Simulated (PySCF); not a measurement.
Ionisation energy of Ds¹⁰⁴⁺ by level of theory

Ds¹⁰⁴⁺ [He] 2s2 2p2 (3P) → Ds¹⁰⁵⁺ [He] 2s2 2p1 (2P), as a difference of total energies. All numbers are calculated (PySCF 2.14, scalar relativity by spin-free X2C-1e, in an even-tempered Gaussian basis (17 s from 110 bohr⁻², ratio 2.2; 14 p from 140 bohr⁻², ratio 2.2; 5 d from 510 bohr⁻², ratio 2.4; 5 f from 770 bohr⁻², ratio 2.4; 4 g from 1200 bohr⁻², ratio 2.4)). Correlated levels: nothing frozen; virtual orbitals above 40 to 60 times the deepest correlated orbital energy dropped. The calculations carry no spin-orbit coupling.

| method | ionisation energy (eV) |
| --- | --- |
| UHF | 42407.8 |
| LDA | 42393.0 |
| PBE | 42405.2 |
| PBE0 | 42406.1 |
| r2SCAN | 42416.4 |
| BP86 | 42409.1 |
| PW91 | 42408.4 |
| MP2 (all electrons) | 42408.7 |
| SCS-MP2 (all electrons) | 42408.4 |

Spin-orbit coupling is strong in these open shells (close to jj coupling). The scalar numbers leave it out and a first-order estimate fails, so it can dominate the gap to the real levels.

For this ion Breit and QED terms and the two-electron picture change, all absent here, outweigh the differences among the correlated methods.

For comparison: 49800 ± 600 eV (theoretical estimate listed by NIST; NIST Atomic Spectra Database, ionization energies).
